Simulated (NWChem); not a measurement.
```tsv
	SMILES	formula	geometry optimised at
A	C[Te]Br	CH3BrTe	PBE0/def2-SVP
B	[SnH2]	SnH2, singlet	PBE0/def2-SVP
C	[F][Cd]1[NH]C=[NH]->1	CH3CdFN2	PBE-D3(BJ)/def2-SVP
D	C[S][Au]<-[NH3]	CH6AuNS	PBE0/def2-SVP
```

**Question.** Rank by dipole moment, lowest first, as NWChem gives it at MPW1K/def2-SVP; def2 core potentials past Kr. Flexible species stand in one conformer each, which need not be the lowest.

**Answer.** B (0.60 D), A (2.56 D), C (4.98 D), D (7.81 D)
